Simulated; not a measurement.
Species: the polonium ion Po+. Configuration: [Xe] 4f13 5d9 6s2 6p5 (not the ground configuration). Method: Dirac Kohn-Sham, PBEsol, spin-unpolarised, spherical densities, point nucleus; open shells fill j = l - 1/2 first; computed with a radial shooting solver on a logarithmic mesh with Libxc functionals. Some entries of the table are withheld. Estimate them.

orbital  occ.  eigenvalue (eV)  <r^2> (bohr^2)  r(max) (bohr)
1s1/2       2        -93119.82       0.0003354       0.009471
2s1/2       2        -16823.07        0.005017        0.05547
2p1/2       2        -16170.45        0.003518        0.04041
2p3/2       4        -13715.09        0.004697        0.04836
3s1/2       2        -4113.730         0.03248         0.1561
3p1/2       2        -3819.033         0.02946         0.1453
3p3/2       4        -3267.394         0.03574         0.1613
3d3/2       4        -2786.867         0.02716         0.1250
3d5/2       6        -2670.423         0.02886         0.1293
4s1/2       2        -984.0476          0.1539         0.3497
4p1/2       2        -855.4291          0.1554            (1)
4p3/2       4        -717.3711          0.1853            (2)
4d3/2       4        -508.7865          0.1899            (3)
4d5/2       6        -482.9022          0.2000            (4)
4f5/2       6        -211.8157          0.2089         0.3301
4f7/2       7        -205.6693          0.2145         0.3344
5s1/2       2              (5)          0.7117         0.7467
5p1/2       2        -150.3528          0.7977            (6)
5p3/2       4        -121.5551          0.9608            (7)
5d3/2       4         -55.1702           1.367         0.9530
5d5/2       5         -51.2389           1.453         0.9794
6s1/2       2         -29.3363           4.039          1.697
6p1/2       2         -18.2010             (8)          1.921
6p3/2       3         -14.6064             (9)          2.147

Answer. 
(1) 4p1/2 r(max) (bohr): 0.3468
(2) 4p3/2 r(max) (bohr): 0.3787
(3) 4d3/2 r(max) (bohr): 0.3687
(4) 4d5/2 r(max) (bohr): 0.3783
(5) 5s1/2 eigenvalue (eV): -196.5512
(6) 5p1/2 r(max) (bohr): 0.7771
(7) 5p3/2 r(max) (bohr): 0.8494
(8) 6p1/2 <r^2> (bohr^2): 5.532
(9) 6p3/2 <r^2> (bohr^2): 6.974

Time and hardware: the calculation behind this took 0.24 s of wall time on one thread of Arm Neoverse N1. The host was shared with other jobs, which can slow a run.
